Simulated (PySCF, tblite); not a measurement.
Structures optimised with GFN2-xTB, isolated species. One conformer each, none proved a minimum here. Atom numbers follow the mapped SMILES.

Question: Order the C–N distances, shortest first.
A. C2–N3 in `[CH3:1][c:2]1[n:3][s:4][c:5]([F:6])[n:7]1`
B. N2–C7 in `[CH3:1][N:2]1[CH2:3][CH2:4][O:5][CH2:6][CH2:7]1` with C1–N2–C3–C4 177°, N2–C3–C4–O5 59°, C3–C4–O5–C6 -58°, C4–O5–C6–C7 58°
C. C3–N4 in `[O:1]=[CH:2][c:3]1[n:4][cH:5][cH:6][cH:7][p:8]1` with O1–C2–C3–N4 180°
D. C3–N5 in `[CH3:1][CH2:2][C:3](=[O:4])[N:5]([CH3:6])[CH3:7]` with C1–C2–C3–O4 -2°, C2–C3–N5–C6 0°

Answer: A (1.304 Å), C (1.319 Å), D (1.359 Å), B (1.453 Å).

- 1.304 Å: aromatic, substituted aromatic carbon to pyridine-type nitrogen, in a 5-membered ring
- 1.319 Å: aromatic, substituted aromatic carbon to pyridine-type nitrogen, in a 6-membered ring
- 1.359 Å: drawn single, amide carbonyl carbon to amide nitrogen
- 1.453 Å: drawn single, tertiary amine nitrogen to sp3 carbon bound to nitrogen, in a 6-membered ring

Question: Rank these C–C bonds from shortest to longest.
A. C1–C2 in `[CH3:1][c:2]1[n:3][s:4][c:5]([F:6])[n:7]1`
B. C6–C7 in `[O:1]=[CH:2][c:3]1[n:4][cH:5][cH:6][cH:7][p:8]1` with O1–C2–C3–N4 180°
C. C6–C7 in `[CH3:1][N:2]1[CH2:3][CH2:4][O:5][CH2:6][CH2:7]1` with C1–N2–C3–C4 177°, N2–C3–C4–O5 59°, C3–C4–O5–C6 -58°, C4–O5–C6–C7 58°
D. C2–C3 in `[O:1]=[CH:2][C:3]([SiH3:4])([SiH3:5])[SiH2:6][CH2:7][SiH3:8]` with O1–C2–C3–Si4 -2°, C2–C3–Si6–C7 67°, C3–Si6–C7–Si8 178°

Answer: B (1.377 Å), D (1.452 Å), A (1.481 Å), C (1.528 Å).

- 1.377 Å: aromatic, both ends aromatic CH carbon, in a 6-membered ring
- 1.452 Å: drawn single, aldehyde carbon to sp3 carbon bound to silicon
- 1.481 Å: drawn single, benzylic-type carbon to substituted aromatic carbon
- 1.528 Å: drawn single, sp3 carbon bound to oxygen to sp3 carbon bound to nitrogen, in a 6-membered ring

Question: Order these C–N–C angles, narrowest first.
A. C6–N5–C7 in `[CH3:1][CH2:2][C:3](=[O:4])[N:5]([CH3:6])[CH3:7]` with C1–C2–C3–O4 -2°, C2–C3–N5–C6 0°
B. C2–N7–C5 in `[CH3:1][c:2]1[n:3][s:4][c:5]([F:6])[n:7]1`
C. C1–N2–C3 in `[CH3:1][N:2]1[CH2:3][CH2:4][O:5][CH2:6][CH2:7]1` with C1–N2–C3–C4 177°, N2–C3–C4–O5 59°, C3–C4–O5–C6 -58°, C4–O5–C6–C7 58°
D. C3–N4–C5 in `[O:1]=[CH:2][c:3]1[n:4][cH:5][cH:6][cH:7][p:8]1` with O1–C2–C3–N4 180°

Answer: B (108.8°), C (112.0°), A (117.0°), D (122.0°).

All values are computed, not measured.

Timing, on one thread of Arm Neoverse N1 or Intel Xeon Platinum 8488C (where recorded): GFN2-xTB geometry optimisation in tblite, 4.6 s. Some hosts were shared, so the times are rough.
